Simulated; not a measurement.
Reactions of GaH₅O₄Si (`O[Si](O)(O)[O][GaH2]`).

Computed with an electronic-structure code on PBE0-D4/def2-TZVP structures; ΔE is electronic, products minus reactants. CCSD(T)/CBS is the MP2 limit (def2-TZVPP, def2-QZVPP) plus CCSD(T) − MP2 in def2-TZVPP, frozen cores. This one scheme is used for every species. Open shells (•) are unrestricted, without spin–orbit coupling. def2 core potentials past Kr. For Ga, Sn outer-core shells are correlated without core-valence functions, which leaves a few kJ/mol of doubt a bond. Scalar relativity is left out up to krypton. One conformer a species, not always the lowest. Close contacts that the SMILES don't draw, and that count in the energies: Ga···O 2.20 Å in `O[Si](O)(O)[O][GaH2]`.

```csv
reaction,HF/CBS(def2) (kcal/mol),CCSD(T)/CBS(def2) (kcal/mol)
`O[Si](O)(O)[O][GaH2]` + CH₃SH → `C[S][GaH2]` + orthosilicic acid,-1.0,-1.1
`O[Si](O)(O)[O][GaH2]` + H₂ → `[GaH3]` + orthosilicic acid,12.1,19.9
`O[Si](O)(O)[O][GaH2]` + `N=CO` → `N=[C](O)[GaH2]` + orthosilicic acid,26.6,25.8
`O[Si](O)(O)[O][GaH2]` + `[SnH4]` → `[GaH2][SnH3]` + orthosilicic acid,9.4,9.6
`O[Si](O)(O)[O][GaH2]` → `[GaH2]`• + `[O][Si](O)(O)O`•,85.9,127.8
```

Largest T1 diagnostic: 0.015, for `[O][Si](O)(O)O`•.

Wall times of runs on species here: PBE0-D4/def2-TZVP vibrational analysis (10 runs), 0.15 s to 4.1 min each. They ran on 2 to 4 threads of various AMD EPYC, Arm Neoverse and Intel Xeon processors (where recorded), plus one NVIDIA H100 GPU for one of the runs. Some shared hosts and GPUs; development build.
